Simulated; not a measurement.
One change: `CC(=O)CC=O` becomes `CC(C)(C)C(=O)CC=O`.

PBE0-D4/def2-TZVP geometries, multiplicity 1. Each molecule was computed in one conformer, which needn't be the lowest.

| property | `CC(=O)CC=O` |
| --- | --- |
| HOMO energy (ωB97M-V/def2-TZVPP) / eV | -9.84 |
| HOMO–LUMO gap (PBE0/def2-TZVPP) / eV | 6.17 |
| LUMO energy (B3LYP/def2-TZVPP) / eV | -1.57 |
| HOMO energy (PBE/def2-TZVPP) / eV | -5.89 |
| size of the dipole moment (PBE/def2-TZVPP) / D | 2.44 |
| HOMO–LUMO gap (PBE/def2-TZVPP) / eV | 3.47 |

(1) What does the change do to each property? (An estimate is asked.)

Answers

(1) The program gave:
```
                                      property  `CC(C)(C)C(=O)CC=O`  shift
         HOMO energy (ωB97M-V/def2-TZVPP) / eV                -9.67   0.17
          HOMO–LUMO gap (PBE0/def2-TZVPP) / eV                 6.07  -0.10
           LUMO energy (B3LYP/def2-TZVPP) / eV                -1.51   0.06
             HOMO energy (PBE/def2-TZVPP) / eV                -5.76   0.13
size of the dipole moment (PBE/def2-TZVPP) / D                 2.50   0.06
           HOMO–LUMO gap (PBE/def2-TZVPP) / eV                 3.40  -0.07
```

With PBE0 the HOMO rises by 0.16 eV and the LUMO rises by 0.05 eV, so the gap narrows by about 0.11 eV. PBE moves the HOMO by 0.13 eV and ωB97M-V by 0.17 eV. Dipoles are sizes alone; their direction can turn.

B3LYP here is the variant with VWN-RPA as its local correlation; programs differ in this.

Positive LUMOs are unbound, so they and the gaps depend on the basis.

Wall-clock times of runs on species here (12 to 21 atoms): PBE0-D4/def2-TZVPP single point (2 runs), 1.9 to 4.9 s each on 4 threads, plus one NVIDIA H100 GPU for one of the runs; PBE0-D4/def2-TZVP vibrational analysis, 1.9 min on 4 threads. They ran on AMD EPYC 7R13 or Intel Xeon 6975P-C. The hosts and some GPUs were shared, so the times are rough. The program was a development build.
